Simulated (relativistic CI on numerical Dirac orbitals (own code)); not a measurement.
## Level scheme of Bk⁴¹⁺

These numbers are calculated, not measured: Dirac-Coulomb-Breit CI, KLI orbitals optimised for each configuration, a model potential for QED, unscaled Slater integrals (own radial code, finite nucleus).

CI space (outside the closed core [Ar] 3d10): 4s²4p⁶4d¹⁰4f¹⁰, 4s²4p⁶4d⁹4f¹¹, 4s²4p⁶4d¹⁰4f⁹5s, 4s²4p⁶4d⁸4f¹², 4s²4p⁶4d¹⁰4f⁸5s², 4s²4p⁶4d¹⁰4f⁹5p, 4s²4p⁵4d¹⁰4f¹¹, 4s²4p⁶4d¹⁰4f⁸5s5p, 4s²4p⁶4d⁹4f¹⁰5s, 4s4p⁶4d¹⁰4f¹¹, 4s²4p⁴4d¹⁰4f¹², 4s²4p⁵4d⁹4f¹², 4p⁶4d¹⁰4f¹², 4s4p⁶4d⁹4f¹², 4p⁶4d¹⁰4f¹¹5s, 4p⁶4d¹⁰4f¹¹5p. Levels of other configurations are missing.

The lowest level is 4s²4p⁶4d¹⁰4f¹⁰ ⁵I8, with 57 % of that term; Hund's rules for 4s²4p⁶4d¹⁰4f¹⁰ give ⁵I with J = 8, in agreement.

```csv
No.,Configuration,Term,J,E (cm⁻¹),%,Lifetime (s)
1,4s²4p⁶4d¹⁰4f¹⁰,⁵I,8,0,57,
2,4s²4p⁶4d¹⁰4f¹⁰,³G,5,50927,47,
3,4s²4p⁶4d¹⁰4f¹⁰,³D,2,58889,29,
4,4s²4p⁶4d¹⁰4f¹⁰,³H,6,82188,48,3.83e-02
5,4s²4p⁶4d¹⁰4f¹⁰,³F,4,96064,49,3.02e+00
6,4s²4p⁶4d¹⁰4f¹⁰,³F,4,103779,36,2.57e-02
7,4s²4p⁶4d¹⁰4f¹⁰,⁵I,7,123271,78,1.49e-05
8,4s²4p⁶4d¹⁰4f¹⁰,¹D,2,139551,28,2.02e-03
9,4s²4p⁶4d¹⁰4f¹⁰,⁵I,8,155276,34,2.09e-05
10,4s²4p⁶4d¹⁰4f¹⁰,⁵F,5,170052,36,2.65e-05
11,4s²4p⁶4d¹⁰4f¹⁰,³G,4,174103,36,1.77e-05
12,4s²4p⁶4d¹⁰4f¹⁰,⁵G,6,177936,46,4.65e-05
13,4s²4p⁶4d¹⁰4f¹⁰,⁵F,3,183507,46,3.14e-05
14,4s²4p⁶4d¹⁰4f¹⁰,³D,1,184309,52,2.19e-05
15,4s²4p⁶4d¹⁰4f¹⁰,⁵S,2,187412,34,2.65e-05
16,4s²4p⁶4d¹⁰4f¹⁰,³L,9,189221,80,1.59e-04
17,4s²4p⁶4d¹⁰4f¹⁰,⁵G,5,199096,48,2.52e-05
18,4s²4p⁶4d¹⁰4f¹⁰,³I,7,204872,45,8.63e-05
19,4s²4p⁶4d¹⁰4f¹⁰,³P,0,212042,56,4.12e-02
20,4s²4p⁶4d¹⁰4f¹⁰,³F,3,213174,43,2.19e-05
21,4s²4p⁶4d¹⁰4f¹⁰,⁵D,4,213300,32,3.43e-05
22,4s²4p⁶4d¹⁰4f¹⁰,³M,10,214821,86,1.46e-02
23,4s²4p⁶4d¹⁰4f¹⁰,¹I,6,228526,29,1.10e-04
24,4s²4p⁶4d¹⁰4f¹⁰,³I,5,234292,24,4.60e-05
25,4s²4p⁶4d¹⁰4f¹⁰,⁵D,3,238748,40,2.65e-05
26,4s²4p⁶4d¹⁰4f¹⁰,³H,4,245618,35,7.44e-05
27,4s²4p⁶4d¹⁰4f¹⁰,³I,6,247631,29,3.80e-05
28,4s²4p⁶4d¹⁰4f¹⁰,³P,2,247781,25,1.08e-04
29,4s²4p⁶4d¹⁰4f¹⁰,¹L,8,253576,40,4.45e-04
30,4s²4p⁶4d¹⁰4f¹⁰,¹K,7,269721,44,9.75e-05
31,4s²4p⁶4d¹⁰4f¹⁰,³P,1,272140,45,2.35e-05
32,4s²4p⁶4d¹⁰4f¹⁰,⁵I,6,272563,55,7.66e-06
33,4s²4p⁶4d¹⁰4f¹⁰,³F,2,275243,59,3.99e-05
34,4s²4p⁶4d¹⁰4f¹⁰,³G,3,280914,42,6.95e-05
35,4s²4p⁶4d¹⁰4f¹⁰,¹G,4,281937,32,3.05e-05
36,4s²4p⁶4d¹⁰4f¹⁰,³H,5,291831,27,2.01e-05
37,4s²4p⁶4d¹⁰4f¹⁰,³G,5,301155,28,1.48e-05
38,4s²4p⁶4d¹⁰4f¹⁰,⁵I,4,309669,29,9.77e-06
39,4s²4p⁶4d¹⁰4f¹⁰,⁵F,2,310958,62,1.12e-05
40,4s²4p⁶4d¹⁰4f¹⁰,³K,8,312946,37,1.18e-05
41,4s²4p⁶4d¹⁰4f¹⁰,³I,7,314569,41,1.24e-05
42,4s²4p⁶4d¹⁰4f¹⁰,³G,3,321469,35,1.08e-05
43,4s²4p⁶4d¹⁰4f¹⁰,³P,1,326404,47,1.62e-05
44,4s²4p⁶4d¹⁰4f¹⁰,⁵S,2,329904,31,1.10e-05
45,4s²4p⁶4d¹⁰4f¹⁰,⁵G,4,330751,41,9.65e-06
```

Energies count from the lowest computed level; lifetimes are radiative, by E1, M1, E2, M2 decay to levels of this space only; some are left blank where a channel outside the calculation adds to the decay or the decay crosses a small, uncertain gap.

The mean weight of the leading LS term, summed over parents, in these 45 levels is 43 %, and that of the leading jj configuration (from the same eigenvectors) 89 %, so jj coupling describes them better and the LS labels are nominal.

At this charge energies of transitions that change n are usually good to better than 1 %, and those within a shell (Δn = 0) to a few per cent.

LS names give the leading component of a level, which can be under half, so a name can repeat, a term be missing and a line seem to break the LS rules.

Timing: the run behind this took 14 s of wall time on one thread (processor not recorded).
